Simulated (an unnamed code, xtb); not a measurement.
## Two structures of C2H6AlFS

We compare I, a singlet given by its coordinates, with II, `[CH3][Al]([F])[CH2]S`, a singlet. Both are isolated molecules in the gas phase, relaxed with B3LYP-D3(BJ)/def2-SVP; the shapes shown needn't be the lowest conformers.

I (Å):

| atom | x (Å) | y (Å) | z (Å) |
| --- | --- | --- | --- |
| C | -0.2524 | 1.3542 | 0.3549 |
| C | -0.8854 | 0.0184 | 0.0173 |
| Al | -1.8255 | -0.4756 | -1.6194 |
| F | -1.4079 | 0.3896 | -2.9950 |
| S | 0.3795 | -1.2811 | -0.5893 |
| H | -1.0277 | 2.0326 | 0.7493 |
| H | 0.5433 | 1.2691 | 1.1146 |
| H | 0.1763 | 1.8372 | -0.5379 |
| H | -2.9802 | -1.5372 | -1.7157 |
| H | -1.2990 | -0.4776 | 0.9103 |
| H | 0.9866 | -0.4792 | -1.4992 |

Close contacts (Å): C1–C2 1.52, C2–Al3 1.95, C2–S5 1.91, Al3–F4 1.68, Al3–S5 2.56, C1–H6 1.10, C1–H7 1.10, C1–H8 1.10, C2–H10 1.10, Al3–H9 1.57, S5–H11 1.36.

II (Å):

```yaml
atoms:
  - { symbol: C, position_ang: [-1.5537, 0.9028, -0.0184] }
  - { symbol: C, position_ang: [0.0926, -1.6967, -1.6210] }
  - { symbol: Al, position_ang: [-1.5067, -0.8442, -0.8637] }
  - { symbol: F, position_ang: [-2.9101, -1.7466, -0.9980] }
  - { symbol: S, position_ang: [1.5408, -0.5898, -1.4595] }
  - { symbol: H, position_ang: [-0.7463, 0.9953, 0.7280] }
  - { symbol: H, position_ang: [-2.5143, 1.1175, 0.4753] }
  - { symbol: H, position_ang: [-1.3734, 1.6918, -0.7700] }
  - { symbol: H, position_ang: [-0.1015, -1.9416, -2.6796] }
  - { symbol: H, position_ang: [0.2665, -2.6526, -1.0966] }
  - { symbol: H, position_ang: [2.4770, -1.3862, -2.0307] }
```

**Question.** Which of the two would you expect CCSD(T)/def2-SVP + ΔMP2/def2-TZVPP electronic energies to favour?

**Answer.** Structure II; the calculation gives E(II) − E(I) = −6.6 kcal/mol.

The same difference at several levels:

```json
{"level": "GFN2-xTB", "geometry": "GFN2-xTB", "E(II) − E(I) (kcal/mol)": "+17.4", "departure from the last row (kcal/mol)": "+24.0", "job, with rough time for the two": "optimisation"}
{"level": "HF/STO-3G", "geometry": "GFN2-xTB", "E(II) − E(I) (kcal/mol)": "−18.2", "departure from the last row (kcal/mol)": "−11.6", "job, with rough time for the two": "single point, 0.66 s"}
{"level": "r2SCAN-D4/def2-SVP", "geometry": "GFN2-xTB", "E(II) − E(I) (kcal/mol)": "−5.7", "departure from the last row (kcal/mol)": "+0.9", "job, with rough time for the two": "single point, 4.5 s"}
{"level": "B3LYP-D3(BJ)/def2-SVP", "geometry": "B3LYP-D3(BJ)/def2-SVP", "E(II) − E(I) (kcal/mol)": "−4.7", "departure from the last row (kcal/mol)": "+1.9", "job, with rough time for the two": "optimisation, 2.4 min"}
{"level": "HF/def2-SVP", "geometry": "B3LYP-D3(BJ)/def2-SVP", "E(II) − E(I) (kcal/mol)": "−7.4", "departure from the last row (kcal/mol)": "−0.8", "job, with rough time for the two": "part of the CCSD(T) run"}
{"level": "MP2/def2-SVP", "geometry": "B3LYP-D3(BJ)/def2-SVP", "E(II) − E(I) (kcal/mol)": "−4.3", "departure from the last row (kcal/mol)": "+2.3", "job, with rough time for the two": "part of the CCSD(T) run"}
{"level": "CCSD(T)/def2-SVP", "geometry": "B3LYP-D3(BJ)/def2-SVP", "E(II) − E(I) (kcal/mol)": "−3.6", "departure from the last row (kcal/mol)": "+3.0", "job, with rough time for the two": "single point"}
{"level": "CCSD(T)/def2-SVP + ΔMP2/def2-TZVPP", "geometry": "B3LYP-D3(BJ)/def2-SVP", "E(II) − E(I) (kcal/mol)": "−6.6", "departure from the last row (kcal/mol)": "", "job, with rough time for the two": "single point, 39 s"}
```

GFN2-xTB puts the two in the other order. The largest departure from CCSD(T)/def2-SVP + ΔMP2/def2-TZVPP is that of GFN2-xTB, 24.0 kcal/mol. The last row adds to CCSD(T) the change of the MP2 difference between the two basis sets, here −3.0 kcal/mol.

With harmonic frequencies from B3LYP-D3(BJ)/def2-SVP (ideal gas, rigid rotor, one conformer each, 298.15 K, 1 atm): on the last row, ΔE + ΔZPE = −6.8 kcal/mol. A mode under 50 cm⁻¹ makes harmonic enthalpies and free energies unreliable, so none is given.

The correlated steps freeze 13 core orbitals. Programs: unnamed code, xtb 6.7.1; the last row on 2 threads of Intel(R) Xeon(R) Platinum 8259CL CPU @ 2.50GHz (Skylake/Cascade Lake) on a shared host.
